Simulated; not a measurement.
Reactions of C₃H₁₀GeZn, SMILES `[CH3][Zn][CH2][CH2][GeH3]`.

Computed with an electronic-structure code on PBE0-D4/def2-TZVP structures; ΔE is electronic, products minus reactants. CCSD(T)/CBS is the MP2 limit (def2-TZVPP, def2-QZVPP) plus CCSD(T) − MP2 in def2-TZVPP, frozen cores. This one scheme is used for every species. Functionals use def2-TZVPP. For Ge outer-core shells are correlated without core-valence functions, which leaves a few kJ/mol of doubt a bond. Scalar relativity is left out up to krypton. One conformer a species, not always the lowest. Close contacts that the SMILES don't draw, and that count in the energies: Cl···Zn 2.90 Å in `[CH3][Zn][S][Si](Cl)(Cl)Cl`.

```
                                                                                       reaction  r2SCAN-D4 (kcal/mol)  CCSD(T)/CBS(def2) (kcal/mol)
      `[CH3][Zn][CH2][CH2][GeH3]` + `F[Si](F)(F)S` → `[CH3][Zn][S][Si](F)(F)F` + `C[CH2][GeH3]`                 -37.6                         -37.3
          `[CH3][Zn][CH2][CH2][GeH3]` + `N=C=C[SiH3]` → `N=C=C[SiH2][GeH3]` + `C[CH2][Zn][CH3]`                  -9.0                          -7.0
                      `[CH3][Zn][CH2][CH2][GeH3]` + `CNC` → `[CH3][Zn][N](C)C` + `C[CH2][GeH3]`                  -9.3                          -8.9
                         `[CH3][Zn][CH2][CH2][GeH3]` + `BN` → `B[NH][GeH3]` + `C[CH2][Zn][CH3]`                  -2.6                          -2.6
                          `[CH3][Zn][CH2][CH2][GeH3]` + PH₃ → `[CH3][Zn][PH2]` + `C[CH2][GeH3]`                 -20.1                         -19.4
                             `[CH3][Zn][CH2][CH2][GeH3]` + NH₃ → `NC[CH2][GeH3]` + `[CH3][ZnH]`                  11.3                          12.4
                          `[CH3][Zn][CH2][CH2][GeH3]` + H₂S → `[CH3][Zn][CH2]S` + `[CH3][GeH3]`                  -2.3                          -1.2
`[CH3][Zn][CH2][CH2][GeH3]` + `S[Si](Cl)(Cl)Cl` → `[CH3][Zn][S][Si](Cl)(Cl)Cl` + `C[CH2][GeH3]`                 -38.1                         -38.4
                       `[CH3][Zn][CH2][CH2][GeH3]` + CH₃SH → `[CH3][Zn][CH2]S` + `C[CH2][GeH3]`                  -2.6                          -2.5
```

Largest T1 diagnostic: 0.015, for `N=C=C[SiH3]`.

Wall times of runs on species here (3 to 15 atoms): PBE0-D4/def2-TZVPP single point (22 runs), 0.25 to 11 s each on 2 to 4 threads, plus one NVIDIA H100 GPU for 3 of the runs; CCSD(T)/def2-QZVPP single point (6 runs), 8 to 23 s each on 2 to 4 threads, plus one NVIDIA H100 GPU for one of the runs; PBE0-D4/def2-TZVP relaxation (22 runs), 0.6 to 83 s each on 2 to 4 threads, plus one NVIDIA H100 GPU for 5 of the runs; PBE0-D4/def2-TZVP vibrational analysis (19 runs), 2.9 s to 3.3 min each on 2 to 4 threads, plus one NVIDIA H100 GPU for 5 of the runs. They ran on various AMD EPYC, Arm Neoverse and Intel Xeon processors (where recorded). Some hosts and some GPUs were shared with other jobs. The program was a development build.
